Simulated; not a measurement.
Start from `CB[SiH](O)I` and change one atom or group to get `C=C[SiH](O)I`.

PBE0-D4/def2-TZVP geometries, multiplicity 1. Each molecule was computed in one conformer, which needn't be the lowest.

Elements past krypton have def2 core potentials.

```csv
property,`CB[SiH](O)I`
HOMO–LUMO gap (PBE0/def2-TZVPP) / eV,5.52
HOMO energy (PBE0/def2-TZVPP) / eV,-7.34
size of the dipole moment (ωB97M-V/def2-TZVPP) / D,1.88
size of the dipole moment (B3LYP/def2-TZVPP) / D,1.73
LUMO energy (PBE/def2-TZVPP) / eV,-2.71
LUMO energy (PBE0/def2-TZVPP) / eV,-1.83
```

Q: Give the same properties after the change, and the shifts. (Estimate.)

A: Computed: 
```json
{"property": "HOMO–LUMO gap (PBE0/def2-TZVPP) / eV", "`C=C[SiH](O)I`": "6.55", "shift": "1.03"}
{"property": "HOMO energy (PBE0/def2-TZVPP) / eV", "`C=C[SiH](O)I`": "-7.54", "shift": "-0.20"}
{"property": "size of the dipole moment (ωB97M-V/def2-TZVPP) / D", "`C=C[SiH](O)I`": "1.97", "shift": "0.09"}
{"property": "size of the dipole moment (B3LYP/def2-TZVPP) / D", "`C=C[SiH](O)I`": "1.88", "shift": "0.15"}
{"property": "LUMO energy (PBE/def2-TZVPP) / eV", "`C=C[SiH](O)I`": "-1.94", "shift": "0.77"}
{"property": "LUMO energy (PBE0/def2-TZVPP) / eV", "`C=C[SiH](O)I`": "-0.99", "shift": "0.84"}
```

With PBE0 the HOMO falls by 0.20 eV and the LUMO rises by 0.84 eV, so the gap widens by about 1.04 eV. PBE moves the HOMO by -0.16 eV and ωB97M-V by -0.27 eV. Dipoles are sizes alone; their direction can turn.

B3LYP here is the variant with VWN-RPA as its local correlation; programs differ in this.

Spin–orbit coupling is left out; it splits and shifts lone-pair levels of the heavy atoms by tenths of an eV.

Positive LUMOs are unbound, so they and the gaps depend on the basis.

Wall times of runs on species here (10 to 11 atoms): PBE0-D4/def2-TZVPP single point (2 runs), 3 to 3.2 s each; B97M-V/def2-TZVPP single point, 8.5 s; wB97M-V/def2-TZVPP single point (2 runs), 11 to 12 s each; PBE0-D4/def2-TZVP relaxation (2 runs), 45 to 52 s each; PBE0-D4/def2-TZVP vibrational analysis, 2.5 min. They ran on 4 threads of Arm Neoverse V2. The hosts were shared, so the times are rough. The program was a development build.
